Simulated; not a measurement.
All-electron atom: the praseodymium ion Pr4+ in [Xe] 4f1. Calculated with a radial shooting solver on a logarithmic mesh with Libxc functionals: Dirac Kohn-Sham, exchange-only B88, spin-unpolarised, spherical densities, finite nucleus; open shells fill j = l - 1/2 first; Fermi nuclear charge, rms radius 4.8919 fm.

X-ray form factor f0, the Fourier transform of the density (f0(0) = 55):

sin(theta)/lambda (1/angstrom)  f0 (electrons)
0.05                                    54.376
0.1                                     52.619
0.15                                    50.033
0.2                                     47.000
0.25                                    43.870
0.3                                     40.889
0.4                                     35.768
0.5                                     31.702
0.6                                     28.334
0.8                                     22.981
1                                       19.257
1.25                                    16.256
1.5                                     14.042
2                                       10.194

The run behind this took 0.15 s of wall time on one thread (processor not recorded).
